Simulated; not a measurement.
Fm4+, configuration [Rn] 5f10 (the NIST ground configuration).

Method: Dirac Kohn-Sham, LDA (Slater exchange, Perdew-Wang correlation), spin-unpolarised, spherical densities, finite nucleus; open shells fill j = l - 1/2 first; Fermi nuclear charge, rms radius 5.89 fm (estimated from 0.836 A^(1/3) + 0.57 fm); computed with a radial shooting solver on a logarithmic mesh with Libxc functionals.

Energy parts (hartree):
part                       energy
total                 -34861.1218
kinetic                44849.3273
electron-nucleus      -91854.9646
Hartree                12686.6681
exchange-correlation    -542.1526

Orbitals (lengths in bohr, moments of r in powers of bohr; <r^-3> diverges for s and p1/2; r(90%) holds 90 % of the orbital's charge):
| orbital | occ. | eigenvalue (hartree) | <r^-3> | r(90%) |
|---|---|---|---|---|
| 1s1/2 | 2 | -5221.477 | - | 0.0225 |
| 2s1/2 | 2 | -1009.009 | - | 0.0789 |
| 2p1/2 | 2 | -977.7063 | - | 0.0677 |
| 2p3/2 | 4 | -763.0930 | 48030 | 0.0828 |
| 3s1/2 | 2 | -262.5740 | - | 0.192 |
| 3p1/2 | 2 | -247.8550 | - | 0.184 |
| 3p3/2 | 4 | -197.3419 | 12360 | 0.212 |
| 3d3/2 | 4 | -174.0162 | 2220 | 0.188 |
| 3d5/2 | 6 | -164.3018 | 1619 | 0.196 |
| 4s1/2 | 2 | -71.24906 | - | 0.400 |
| 4p1/2 | 2 | -64.36899 | - | 0.401 |
| 4p3/2 | 4 | -50.64586 | 3414 | 0.454 |
| 4d3/2 | 4 | -39.73225 | 586.6 | 0.456 |
| 4d5/2 | 6 | -37.29496 | 414.8 | 0.472 |
| 4f5/2 | 6 | -22.89999 | 107.6 | 0.464 |
| 4f7/2 | 8 | -22.22275 | 99.52 | 0.472 |
| 5s1/2 | 2 | -17.72868 | - | 0.799 |
| 5p1/2 | 2 | -14.87040 | - | 0.829 |
| 5p3/2 | 4 | -11.28599 | 886.6 | 0.944 |
| 5d3/2 | 4 | -7.08570 | 131.0 | 1.05 |
| 5d5/2 | 6 | -6.55283 | 90.83 | 1.09 |
| 6s1/2 | 2 | -3.85135 | - | 1.74 |
| 6p1/2 | 2 | -2.96452 | - | 1.92 |
| 6p3/2 | 4 | -2.34611 | 146.0 | 2.25 |
| 5f5/2 | 6 | -1.92684 | 13.49 | 1.59 |
| 5f7/2 | 4 | -1.84586 | 12.15 | 1.63 |

The highest occupied level is 5f7/2 at -50.228 eV. The electron density at the nucleus is 1.212e+07 e/bohr^3. Summed over all electrons, <r^2> = 44.52 bohr^2, which gives a Langevin (diamagnetic) susceptibility term of -35.3 x 10^-6 cm^3/mol. The density falls to 0.001 e/bohr^3 at r = 3.17 bohr.

Time and hardware: the calculation behind this took 0.21 s (wall time) on one thread (processor not recorded).
